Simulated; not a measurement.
Species: Bk IV. Configuration: [Rn] 5f8. All-electron calculation, Dirac Kohn-Sham, PBEsol, spin-unpolarised, spherical densities, finite nucleus; open shells fill j = l - 1/2 first; Fermi nuclear charge, rms radius 5.82 fm (estimated from 0.836 A^(1/3) + 0.57 fm). Program: a radial shooting solver on a logarithmic mesh with Libxc functionals.

Radial electron density D(r) = 4 pi r^2 rho(r):

r (bohr),D(r) (e/bohr)
0.001676,56.16
0.001935,65.52
0.002235,75.83
0.002602,87.59
0.003005,99.34
0.003498,112.0
0.00404,123.7
0.004666,134.4
0.005432,144.1
0.006273,150.9
0.007245,154.7
0.008434,155.1
0.00974,152.3
0.01125,147.2
0.0131,140.9
0.01512,136.3
0.01747,135.3
0.02033,140.2
0.02348,150.8
0.02712,165.3
0.03157,180.4
0.03646,189.2
0.04211,188.7
0.04902,178.3
0.05661,164.4
0.06591,155.0
0.07612,157.9
0.0879,171.3
0.1023,185.2
0.1182,184.3
0.1365,165.1
0.1589,136.5
0.1835,120.1
0.2119,122.9
0.2467,135.4
0.2849,136.1
0.3291,116.6
0.3831,84.46
0.4424,60.11
0.5109,49.28
0.5948,46.64
0.6869,43.48
0.7933,36.60
0.9236,27.97
1.067,21.32
1.242,16.30
1.434,12.43
1.656,8.779
1.928,5.324
2.227,2.833
2.572,1.267
2.994,0.4416
3.457,0.1317
3.993,0.03115
4.648,0.005112
5.368,0.0006882

D(r) has 4 maxima, at r = 0.00797, 0.0389, 0.109, 0.267 bohr, and minima at 0.0168, 0.0686, 0.193 bohr, inside which lie 2.11, 10.84, 30.26 electrons.

Run time: the run behind this took 0.15 s (wall time) on one thread (processor not recorded).
